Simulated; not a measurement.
Species: Fl. Configuration: [Rn] 5f14 6d10 7s2 7p2 (a chosen configuration; the ground configuration is not known). Calculated with a radial shooting solver on a logarithmic mesh with Libxc functionals: Dirac Kohn-Sham, LDA (Slater exchange, Perdew-Wang correlation), spin-unpolarised, spherical densities, point nucleus; open shells fill j = l - 1/2 first.

Unscreened Slater integrals over Kohn-Sham orbitals (eV). Large and small components are both included. Empty in this configuration: 7p3/2.

integral,value
"F0(7p1/2,7p1/2)",8.7978
"F0(7p1/2,6d5/2)",10.556
"G3(7p1/2,6d5/2)",2.3445
"F0(7p1/2,7s1/2)",9.7595
"G1(7p1/2,7s1/2)",6.2801
"F0(7p1/2,6d3/2)",10.711
"G1(7p1/2,6d3/2)",2.7748
"F0(7p1/2,7p3/2)",6.8255
"G2(7p1/2,7p3/2)",2.7949
"F0(6d5/2,6d5/2)",15.197
"F2(6d5/2,6d5/2)",8.0329
"F4(6d5/2,6d5/2)",5.3778
"F0(6d5/2,7s1/2)",12.553
"G2(6d5/2,7s1/2)",4.5892
"F0(6d5/2,6d3/2)",15.768
"F2(6d5/2,6d3/2)",8.3219
"G2(6d5/2,6d3/2)",8.2659
"G4(6d5/2,6d3/2)",5.5502
"F0(6d5/2,7p3/2)",7.4541
"F2(6d5/2,7p3/2)",2.0654
"G1(6d5/2,7p3/2)",0.86534
"G3(6d5/2,7p3/2)",0.66921
"F0(7s1/2,7s1/2)",11.174
"F0(7s1/2,6d3/2)",12.826
"G2(7s1/2,6d3/2)",4.0236
"F0(7s1/2,7p3/2)",7.2042
"G1(7s1/2,7p3/2)",2.4972
"F0(6d3/2,6d3/2)",16.417
"F2(6d3/2,6d3/2)",8.7274
"F0(6d3/2,7p3/2)",7.5036
"F2(6d3/2,7p3/2)",1.8875
"G1(6d3/2,7p3/2)",0.61696
"G3(6d3/2,7p3/2)",0.51424
"F0(7p3/2,7p3/2)",5.8181
"F2(7p3/2,7p3/2)",3.0069

Timing: the calculation behind this took 0.32 s on one thread of Arm Neoverse N1. The host was shared, so the time is rough.
